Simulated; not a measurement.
CH₄MgOS (`C[O][Mg][SH]`). The species carries charge 0 and has multiplicity 1. The structure was optimised at the PBE0-D4/def2-TZVP level. It is one conformer, not always the lowest.

```xyz
8

C    -0.662    1.613   -0.365
O    -0.076    0.381   -0.182
Mg    0.672   -1.189    0.051
S     1.660   -3.228    0.334
H    -1.753    1.532   -0.477
H    -0.474    2.284    0.486
H    -0.280    2.116   -1.264
H     0.913   -3.509    1.417
```

Problem. What is the dipole moment at B3LYP/def2-TZVPP? (Estimate.)

Solution. The calculation gave: 1.19 D, with components (-0.78, 0.84, 0.33) D in this frame, pointing from negative to positive charge.

Problem. And with PBE, r2SCAN, ωB97M-V? (Estimate.)

Solution. The calculation gave: PBE 1.10 D, r2SCAN 1.26 D, ωB97M-V 1.27 D.

Problem. Give the Mulliken charges with B3LYP, r2SCAN, PBE in def2-TZVPP. (Estimate.)

Solution. Computed: 
| atom | B3LYP | r2SCAN | PBE |
| --- | --- | --- | --- |
| C1 | -0.07 | 0.06 | -0.10 |
| O2 | -0.66 | -0.68 | -0.60 |
| Mg3 | 0.87 | 0.91 | 0.81 |
| S4 | -0.45 | -0.48 | -0.44 |
| H5 | 0.07 | 0.03 | 0.07 |
| H6 | 0.07 | 0.03 | 0.08 |
| H7 | 0.07 | 0.03 | 0.08 |
| H8 | 0.10 | 0.10 | 0.11 |

B3LYP here is the variant with VWN-RPA as its local correlation; programs differ in this.

Wall times of runs on this molecule (8 atoms): PBE0-D4/def2-TZVPP single point, 1.5 s; B97M-V/def2-TZVPP single point, 4.5 s; wB97M-V/def2-TZVPP single point, 5.5 s; PBE0-D4/def2-TZVP relaxation, 14 s; PBE0-D4/def2-TZVP vibrational analysis, 52 s. They ran on 2 threads (processor not recorded). The program was a development build.
